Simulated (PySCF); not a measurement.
³¹P chemical shifts

Computed data (PySCF): geometry from GFN2-xTB, shielding tensors at PBE0/pcSseg-1 (GIAO). Single conformer, gas phase, equivalent nuclei averaged, non-relativistic Hamiltonian.

Shieldings were converted by a linear fit to measured shifts: ³¹P (scatter 18.1 ppm rms vs H3PO4, solution or neat liquid). A few per cent of atoms miss by over 2 rms, more outside the fitted compound classes.

Q: Give the ³¹P shifts of `C/C=C\[P@](C)(=O)CCC`, `CCC[P@@]1(=O)CC[C@H]1C`, `C[P@@H](=O)C(C)(C)C`, `CC[P@H](=O)C(C)C`, `CC(C)[P@]1(=O)C[C@@H](C)C1`.

A: 
| compound | environment | δ (ppm) |
| --- | --- | --- |
| C/C=C\[P@](C)(=O)CCC | phosphorus bonded to 3 C, O | 9.2 |
| CCC[P@@]1(=O)CC[C@H]1C | phosphorus bonded to 3 C, O, in a 4-membered ring | 27.4 |
| C[P@@H](=O)C(C)(C)C | phosphorus bonded to 2 C, O, H | 18.2 |
| CC[P@H](=O)C(C)C | phosphorus bonded to 2 C, O, H | 17.9 |
| CC(C)[P@]1(=O)C[C@@H](C)C1 | phosphorus bonded to 3 C, O, in a 4-membered ring | 17.5 |

Q: Match the shifts 23.2, -3.2, -53.5 ppm to `C=CC[P@@](C)(=O)C(C)C`, `CC(C)(C)[C@@H]1C[P@]1(C)=O`, `C=P1(CC)CCOCC1`.

A: 23.2: C=CC[P@@](C)(=O)C(C)C (phosphorus bonded to 3 C, O); -3.2: C=P1(CC)CCOCC1 (phosphorus bonded to 4 C, in a 6-membered ring); -53.5: CC(C)(C)[C@@H]1C[P@]1(C)=O (phosphorus bonded to 3 C, O, in a 3-membered ring).

Timing: 8 timed runs behind this (PBE0/pcSseg-1 NMR shielding; inputs of 20 to 24 atoms) needed 31 s to 2.3 min of wall time each (median 52 s), on one thread of various Arm Neoverse and Intel Xeon processors (where recorded). Some hosts were shared with other jobs.
